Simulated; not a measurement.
`CB[SiH](F)F` + `[CH3][AlH][OH]` → `[CH3][AlH][O][SiH](F)F` + `BC`  (cleavage of the Si–B bond)

Computed with an electronic-structure code on PBE0-D4/def2-TZVP structures; ΔE is electronic, products minus reactants. CCSD(T)/CBS adds triple-zeta CCSD(T) − MP2 to the extrapolated MP2 energy (def2 sets, frozen cores). This one scheme is used for every species. DFT in def2-TZVPP. One conformer a species, not always the lowest.

CCSD(T)/CBS gives -178.1 kJ/mol.

**Question.** Another level gave -150.9 kJ/mol. Which?
A. MP2/def2-TZVPP
B. PBE-D4/def2-TZVPP
C. CCSD(T)/def2-TZVPP
D. r2SCAN/def2-TZVPP

**Answer.** B. PBE-D4 -150.9, r2SCAN -174.3, MP2/def2-TZVPP -184.6, CCSD(T)/def2-TZVPP -178.7 kJ/mol.

Largest T1 diagnostic among the species: 0.012.

From PBE to PBE0 (25 % exact exchange), in def2-TZVPP and without D4, ΔE moves by −12.4 kJ/mol. In def2-TZVPP, CCSD(T) changes the Hartree–Fock value by +26.3 kJ/mol (the triples alone add +3.4 kJ/mol) and MP2 changes it by +20.5 kJ/mol.

CCSD(T)/CBS has its own doubt, a few kJ/mol and more with outer-core shells, so smaller differences from it don't rank the levels.

Wall-clock times of runs on species here (7 to 11 atoms): PBE-D4/def2-TZVPP single point (4 runs), 1.5 to 3.1 s each; CCSD(T)/def2-TZVPP single point (4 runs), 7 s to 3.1 min each. They ran on 2 to 4 threads of Arm Neoverse V1 or Intel Xeon Platinum 8488C (where recorded). Some hosts were shared, so the times are rough. The program was a development build.
